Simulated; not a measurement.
Computed with an electronic-structure code on PBE0-D4/def2-TZVP structures; ΔE is electronic, products minus reactants. CCSD(T)/CBS adds triple-zeta CCSD(T) − MP2 to the extrapolated MP2 energy (def2 sets, frozen cores). This one scheme is used for every species. Functionals use def2-TZVPP. Each species was taken in one conformer, which may not be the lowest.

`OB(S)[SiH2][SiH3]` + `O=CO` → `O=COB(O)S` + `[SiH3][SiH3]`  (cleavage of the B–Si bond)

```csv
species,PBE-D4 energy (Eh)
`OB(S)[SiH2][SiH3]`,-1081.01197
`O=CO`,-189.64832
`O=COB(O)S`,-688.41905
`[SiH3][SiH3]`,-582.27858
```

Q: Work out ΔE.

A: ΔE = (-688.41905) + (-582.27858) − (-1081.01197) − (-189.64832) = -0.03734 Eh = -1.02 eV. CCSD(T)/CBS gives -1.19 eV.

Largest T1 diagnostic among the species: 0.016.

In def2-TZVPP, CCSD(T) changes the Hartree–Fock value by +0.22 eV (the triples alone add +0.03 eV) and MP2 changes it by +0.22 eV. From PBE to PBE0 (25 % exact exchange), in def2-TZVPP and without D4, ΔE moves by −0.08 eV. The D4 term adds +0.04 eV with B3LYP and +0.02 eV with PBE0; it sums over pairs of atoms, weighted by their polarisabilities, and B3LYP, whose exchange is more repulsive, gets the larger term.

B3LYP here is the variant with VWN-RPA as its local correlation; programs differ in this.

Wall times of runs on species here (5 to 12 atoms): PBE-D4/def2-TZVPP single point (4 runs), 1.2 to 2.5 s each; CCSD(T)/def2-TZVPP single point (4 runs), 6.5 s to 2.7 min each. They ran on 2 to 4 threads of various AMD EPYC, Arm Neoverse and Intel Xeon processors (where recorded). Some hosts were shared, and the program was a development build.
